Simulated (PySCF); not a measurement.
Ga(F)2(OH)(NH3) (F2GaH4NO), SMILES N.[OH][Ga]([F])[F] (of its parts, which are bonded in the computed structure), neutral, multiplicity 1.

Geometry optimised at PBE0-D3(BJ)/def2-SVP. The structure was generated by enumeration; whether it is a known compound was not checked. The values are those of a single conformer.

Two levels are set side by side: TDDFT-PBE/def2-SVPD (PySCF) and TDDFT-ωB97X/def2-SVPD (PySCF). Vertical, same geometry. The lowest singlet is HOMO→LUMO 99 % with PBE and HOMO→LUMO 64 %, HOMO→LUMO+1 25 % with the other functional; states are paired by order. Differences are taken from unrounded values.

```json
[
 {"quantity": "lowest singlet excitation (eV)", "TDDFT-ωB97X": "7.18", "TDDFT-PBE": "5.38", "TDDFT-PBE minus TDDFT-ωB97X": "-1.80"},
 {"quantity": "lowest triplet excitation (TDA) (eV)", "TDDFT-ωB97X": "6.81", "TDDFT-PBE": "5.21", "TDDFT-PBE minus TDDFT-ωB97X": "-1.61"},
 {"quantity": "first bright state (f over 0.05) (eV)", "TDDFT-ωB97X": "7.18", "TDDFT-PBE": "6.78", "TDDFT-PBE minus TDDFT-ωB97X": "-0.40"},
 {"quantity": "its oscillator strength", "TDDFT-ωB97X": "0.05", "TDDFT-PBE": "0.06", "TDDFT-PBE minus TDDFT-ωB97X": "0.01"}
]
```

Functionals without exact exchange tend to place singlet excitations lower, as here. Differences between two approximate levels are no errors against the true value.

Rough cost on one machine, each run with all the roots and properties that it gave: TDDFT-ωB97X against TDDFT-PBE about 20 times.
